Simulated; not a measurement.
Gas-phase electronic energies from the program, PBE0-D4/def2-TZVP geometries. CCSD(T)/CBS is the MP2 limit (def2-TZVPP, def2-QZVPP) plus CCSD(T) − MP2 in def2-TZVPP, frozen cores. This one scheme is used for every species. Functionals use def2-TZVPP. B3LYP here is the variant with VWN-RPA as its local correlation; programs differ in this. HSE06 is defined as in plane-wave codes. For Ti outer-core shells are correlated without core-valence functions, which leaves a few kJ/mol of doubt a bond. Scalar relativity is left out up to krypton. One conformer a species, not always the lowest.

`CC1=CC(C(F)(F)F)=[O+][Ti-]([Cl])([Cl])([Cl])[O]1` + H₂O → `CC1=CC(C(F)(F)F)=[O+][Ti-]([OH])([Cl])([Cl])[O]1` + HCl  (formal hydrolysis of a Ti–Cl bond)

```json
{"level": "LDA (SPW92)", "ΔE (kcal/mol)": "4.3", "difference from CCSD(T)/CBS": "-0.5"}
{"level": "PBE-D4", "ΔE (kcal/mol)": "5.1", "difference from CCSD(T)/CBS": "0.3"}
{"level": "revPBE-D4", "ΔE (kcal/mol)": "5.1", "difference from CCSD(T)/CBS": "0.3"}
{"level": "BLYP-D4", "ΔE (kcal/mol)": "4.4", "difference from CCSD(T)/CBS": "-0.4"}
{"level": "r2SCAN-D4", "ΔE (kcal/mol)": "4.6", "difference from CCSD(T)/CBS": "-0.2"}
{"level": "B97M-V", "ΔE (kcal/mol)": "4.7", "difference from CCSD(T)/CBS": "-0.1"}
{"level": "PBE0-D4", "ΔE (kcal/mol)": "5.1", "difference from CCSD(T)/CBS": "0.3"}
{"level": "B3LYP-D4", "ΔE (kcal/mol)": "4.3", "difference from CCSD(T)/CBS": "-0.5"}
{"level": "r2SCANh-D4", "ΔE (kcal/mol)": "4.6", "difference from CCSD(T)/CBS": "-0.2"}
{"level": "r2SCAN0-D4", "ΔE (kcal/mol)": "4.6", "difference from CCSD(T)/CBS": "-0.2"}
{"level": "HSE06-D4", "ΔE (kcal/mol)": "5.2", "difference from CCSD(T)/CBS": "0.4"}
{"level": "BHLYP-D4", "ΔE (kcal/mol)": "4.0", "difference from CCSD(T)/CBS": "-0.8"}
{"level": "CAM-B3LYP-D4", "ΔE (kcal/mol)": "2.1", "difference from CCSD(T)/CBS": "-2.7"}
{"level": "ωB97X-V", "ΔE (kcal/mol)": "2.0", "difference from CCSD(T)/CBS": "-2.8"}
{"level": "ωB97M-V", "ΔE (kcal/mol)": "2.9", "difference from CCSD(T)/CBS": "-1.9"}
{"level": "B2PLYP", "ΔE (kcal/mol)": "4.7", "difference from CCSD(T)/CBS": "-0.1"}
{"level": "PBE", "ΔE (kcal/mol)": "4.6", "difference from CCSD(T)/CBS": "-0.2"}
{"level": "revPBE", "ΔE (kcal/mol)": "4.6", "difference from CCSD(T)/CBS": "-0.2"}
{"level": "BLYP", "ΔE (kcal/mol)": "3.4", "difference from CCSD(T)/CBS": "-1.4"}
{"level": "PBE0", "ΔE (kcal/mol)": "4.5", "difference from CCSD(T)/CBS": "-0.3"}
{"level": "B3LYP", "ΔE (kcal/mol)": "3.4", "difference from CCSD(T)/CBS": "-1.4"}
{"level": "r2SCANh", "ΔE (kcal/mol)": "4.5", "difference from CCSD(T)/CBS": "-0.3"}
{"level": "r2SCAN0", "ΔE (kcal/mol)": "4.4", "difference from CCSD(T)/CBS": "-0.4"}
{"level": "BHLYP", "ΔE (kcal/mol)": "2.9", "difference from CCSD(T)/CBS": "-1.9"}
{"level": "CAM-B3LYP", "ΔE (kcal/mol)": "1.5", "difference from CCSD(T)/CBS": "-3.3"}
{"level": "LC-ωPBE", "ΔE (kcal/mol)": "1.0", "difference from CCSD(T)/CBS": "-3.8"}
{"level": "RPA@PBE/def2-TZVPP", "ΔE (kcal/mol)": "2.8", "difference from CCSD(T)/CBS": "-2.0"}
{"level": "HF/def2-SVP", "ΔE (kcal/mol)": "-1.0", "difference from CCSD(T)/CBS": "-5.8"}
{"level": "MP2/def2-SVP", "ΔE (kcal/mol)": "0.6", "difference from CCSD(T)/CBS": "-4.2"}
{"level": "CCSD/def2-SVP", "ΔE (kcal/mol)": "-2.3", "difference from CCSD(T)/CBS": "-7.1"}
{"level": "CCSD(T)/def2-SVP", "ΔE (kcal/mol)": "-0.4", "difference from CCSD(T)/CBS": "-5.2"}
{"level": "HF/def2-TZVPP", "ΔE (kcal/mol)": "1.7", "difference from CCSD(T)/CBS": "-3.1"}
{"level": "MP2/def2-TZVPP", "ΔE (kcal/mol)": "5.6", "difference from CCSD(T)/CBS": "0.8"}
{"level": "CCSD/def2-TZVPP", "ΔE (kcal/mol)": "1.8", "difference from CCSD(T)/CBS": "-3.0"}
{"level": "CCSD(T)/def2-TZVPP", "ΔE (kcal/mol)": "3.4", "difference from CCSD(T)/CBS": "-1.4"}
{"level": "HF/def2-QZVPP", "ΔE (kcal/mol)": "2.0", "difference from CCSD(T)/CBS": "-2.8"}
{"level": "MP2/def2-QZVPP", "ΔE (kcal/mol)": "6.5", "difference from CCSD(T)/CBS": "1.7"}
{"level": "SCS-MP2/def2-QZVPP", "ΔE (kcal/mol)": "4.6", "difference from CCSD(T)/CBS": "-0.2"}
{"level": "HF/CBS(def2)", "ΔE (kcal/mol)": "2.0", "difference from CCSD(T)/CBS": "-2.8"}
{"level": "MP2/CBS(def2)", "ΔE (kcal/mol)": "7.1", "difference from CCSD(T)/CBS": "2.3"}
{"level": "CCSD(T)/CBS", "ΔE (kcal/mol)": "4.8", "difference from CCSD(T)/CBS": "0"}
```

Largest T1 diagnostic among the species: 0.022, so the coupled-cluster value is less sure than usual.

Leaving LDA and LC-ωPBE aside and taking each functional with its dispersion term where it has one, the values, not all of them listed here, spread over 3.4 kcal/mol, from ωB97X-V to PBE-QIDH. At CCSD(T), def2-SVP lies −5.2 kcal/mol from the extrapolated value and def2-TZVPP −1.4 kcal/mol.

CCSD(T)/CBS has its own doubt, a few kJ/mol and more with outer-core shells, so smaller differences from it don't rank the levels.

Wall-clock times of runs on species here (2 to 19 atoms): PBE0-D4/def2-TZVP vibrational analysis (2 runs), 0.8 to 1.5 s each on 2 threads; PBE0-D4/def2-TZVPP single point (4 runs), 0.2 to 2.5 s each on 2 to 11 threads, plus one NVIDIA H100 GPU for 2 of the runs; r2SCAN0-D4/def2-TZVPP single point (4 runs), 0.4 to 3 s each on 2 to 11 threads, plus one NVIDIA H100 GPU for 2 of the runs; r2SCAN-D4/def2-TZVPP single point (4 runs), 0.45 to 2.9 s each on 2 to 11 threads, plus one NVIDIA H100 GPU for 2 of the runs; LC-wPBE/def2-TZVPP single point (2 runs), 2.8 to 2.9 s each on one NVIDIA H100 GPU, with 10 to 11 threads; CCSD(T)/def2-TZVPP single point (4 runs), 0.25 s to 1.7 min each on 2 to 11 threads, plus one NVIDIA H100 GPU for 2 of the runs. The processor was AMD EPYC 7R13 (where recorded). Some hosts were shared with other jobs. The program was a development build.
